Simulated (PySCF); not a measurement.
Cartesian coordinates in Å; atom numbers follow the order of the lines, from 1:
```xyz
21

C     2.757   -0.682   -0.567
C     1.632   -0.438    0.408
O     0.560    0.154   -0.291
C    -0.592    0.432    0.455
C    -1.812    0.210   -0.424
C    -1.929   -1.227   -0.898
C    -0.522    1.863    0.962
F     0.523    2.013    1.810
F    -1.647    2.173    1.646
H     3.613   -1.149   -0.059
H     3.092    0.266   -1.012
H     2.429   -1.345   -1.381
H     1.966    0.214    1.233
H     1.297   -1.393    0.861
H    -0.654   -0.223    1.348
H    -1.735    0.888   -1.292
H    -2.707    0.514    0.140
H    -2.047   -1.919   -0.049
H    -2.796   -1.360   -1.561
H    -1.026   -1.523   -1.451
H    -0.397    2.583    0.133
```

Geometry: PBE0-D3(BJ)/def2-SVP; GIAO absolute shieldings from PySCF 2.14.0 with density-fitted response routines, gas phase, non-relativistic, averaged over equivalent atoms.

At wB97X-D/pcSseg-1 (213 basis functions, 80 s wall time on 1 thread of an Arm Neoverse N1, shared host):
```
      atoms  σ (ppm)
         C7     61.5
         C4    103.4
         C2    116.0
         C5    159.2
         C1    167.1
         C6    173.0
         O3    288.2
         F8    321.0
         F9    322.8
        H21    26.05
        H13    27.52
        H14    28.26
        H15    28.70
        H17    30.01
H10/H11/H12    30.15
        H16    30.28
H18/H19/H20    30.30
```

Task: Predict the values at PBE0/pcSseg-1 on the same geometry.

Result: 
```csv
atoms,σ at PBE0/pcSseg-1,change
C7,61.3,-0.2
C4,103.1,-0.3
C2,115.5,-0.5
C5,158.9,-0.3
C1,167.3,+0.2
C6,173.2,+0.2
O3,283.6,-4.6
F8,316.9,-4.1
F9,318.4,-4.4
H21,25.92,-0.13
H13,27.37,-0.15
H14,28.12,-0.14
H15,28.58,-0.12
H17,29.86,-0.15
H10/H11/H12,30.04,-0.11
H16,30.16,-0.12
H18/H19/H20,30.20,-0.10
```

The largest change is at O3 (ether oxygen). Cost: 213 basis functions, 83 s wall time on 1 thread of an Arm Neoverse N1, shared host. The order of the carbon signals is the same at both levels.
